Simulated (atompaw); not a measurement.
# molybdenum (Mo) PAW (atompaw): all-electron and pseudo phase curves

atompaw 4.2.0.5 input, output lines left out:

```
Mo 42
GGA-PBE scalarrelativistic loggrid 1500 logderivrange -5 5 251
5 5 4 0 0 0
5 0 1
5 1 0
4 2 5
0 0 0
c
c
c
c
v
c
c
v
v
c
v
2
2.75 2.45 2.25 1.65
y
0.65
n
n
y
1.5
n
custom polynom2 7 10 vanderbiltortho gaussian
3 0.5 troulliermartins
2.75
2.75
2.20
2.15
2.75
1.65
```

The phase is arctan(r·u′/u) with u = r·R(r), unwrapped; energies in Ry, scanned from -5 to 5 Ry. A pole is an energy at which the radial function vanishes at the test radius. The pseudo phase is shifted by a multiple of π to meet the all-electron one at the reference energy, and phase errors are pseudo minus all-electron; the curves can meet again beyond the range given. Levels narrower than the energy grid can be missing from the lists of poles.

Problem. For each channel, where are the poles, and over which energies does the pseudopotential scatter like the atom?

Solution.

```json
{"channel": "s", "radius (bohr)": "2.76", "reference energy (Ry)": "-0.30", "poles, all-electron": "-4.70, 2.12", "poles, pseudo": "-3.66, 2.11", "unbroken range about the reference energy with phases within 0.05 rad": "-3.6 to 4.0", "phase error 1 Ry above the reference energy (rad)": "+0.000"}
{"channel": "p", "radius (bohr)": "2.76", "reference energy (Ry)": "-0.08", "poles, all-electron": "-2.77, 3.26", "poles, pseudo": "-2.77, 3.17", "unbroken range about the reference energy with phases within 0.05 rad": "below 4.6", "phase error 1 Ry above the reference energy (rad)": "-0.002"}
{"channel": "d", "radius (bohr)": "2.76", "reference energy (Ry)": "-0.28", "poles, all-electron": "0.14", "poles, pseudo": "-0.50, 0.17", "unbroken range about the reference energy with phases within 0.05 rad": "-0.3 to 2.1", "phase error 1 Ry above the reference energy (rad)": "+0.009"}
```

Note: ghost states, extra bound levels that the all-electron valence spectrum of the same l lacks: s at -49.7 eV, d at -7.1 eV. A true bound ghost makes a file unfit for plane-wave use.

Phases in the s channel:

```csv
E (Ry),all-electron,pseudo
-5.00,1.366,1.393
-4.52,-1.727,1.381
-4.04,-1.762,1.365
-3.56,-1.782,-1.767
-3.08,-1.805,-1.806
-2.60,-1.835,-1.836
-2.12,-1.877,-1.877
-1.64,-1.942,-1.942
-1.16,-2.058,-2.059
-0.68,-2.326,-2.326
-0.20,-3.124,-3.124
0.28,-4.096,-4.096
0.76,-4.443,-4.443
1.24,-4.586,-4.586
1.72,-4.665,-4.666
2.20,-4.720,-4.722
2.68,-4.764,-4.769
3.16,-4.806,-4.816
3.64,-4.851,-4.876
4.12,-4.908,-4.979
4.60,-4.994,-5.293
```

The atompaw run behind this needed 3.9 s of wall time on one thread (processor not recorded).
